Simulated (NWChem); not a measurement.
```
                     SMILES         formula  geometry optimised at
-  ------------------------  --------------  ---------------------
A  [F][Nb]([OH])([OH])=[NH]        NbNH3O2F          PBE0/def2-SVP
B               [F][Sn][SH]  SnHSF, singlet          PBE0/def2-SVP
C                   F/C=C\I          C2H2FI    PBE-D3(BJ)/def2-SVP
D           N[Si@@](O)(F)Cl       SiNH3OClF          PBE0/def2-SVP
```

Q: Rank by lowest singlet excitation energy, lowest first, as NWChem gives it at PBE/def2-SVP, full TDDFT; def2 core potentials past Kr. Flexible species stand in one conformer each, which need not be the lowest.

A: B (3.51 eV), C (4.43 eV), A (5.30 eV), D (6.60 eV)
